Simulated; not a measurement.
Program: an electronic-structure code.

Input:

```yaml
crystal:
  periodic: [false, false, false]
  atoms:
    - { symbol: B, position_ang: [-0.008089, 0.573683, 0.071152] }
    - { symbol: Cl, position_ang: [-0.015473, 1.015815, 1.760955] }
    - { symbol: Cl, position_ang: [1.507417, 0.392665, -0.777136] }
    - { symbol: Cl, position_ang: [-1.516403, 0.324408, -0.7725] }
    - { symbol: H, position_ang: [0.101476, -2.595356, 0.587269] }
    - { symbol: H, position_ang: [0.048873, -2.381815, 1.316559] }
basis:
  gaussian: { orbitals: cc-pVDZ }
hamiltonian:
  xc: pbe0
  dispersion: d4
neb:
  order_check: false
  images: 9
  f_tol: 0.2
  max_iterations: 8
  final_atoms:
    - { symbol: B, position_ang: [0.0390425, -0.38360512, -0.73391185] }
    - { symbol: Cl, position_ang: [0.03610578, -0.17858568, 2.58298971] }
    - { symbol: Cl, position_ang: [1.50850731, 0.52690604, -0.97793019] }
    - { symbol: Cl, position_ang: [-1.51792189, 0.36822882, -0.97739412] }
    - { symbol: H, position_ang: [0.0999132, -1.54594334, -0.44990715] }
  initial_path: idpp
```

Run as:

```bash
$ dft run input.yaml --threads 1 --pin off --max-ram 2048MiB --backend cpu --events-out ev --progress --plain --runs-dir out
```

**Question.** What happens when this is run?

**Answer.** The input was rejected before any iteration.

```
Error: invalid value for `neb.final_atoms`: lists 5 atoms but crystal.atoms has 6 — the final endpoint must contain the same atoms in the same order
```

Run time: the PBE0-D4/cc-pVDZ path search behind this (6 atoms in its input) lasted 0.03 s of wall time on one thread of Arm Neoverse V1. The host was shared with other jobs. The program was a development build.
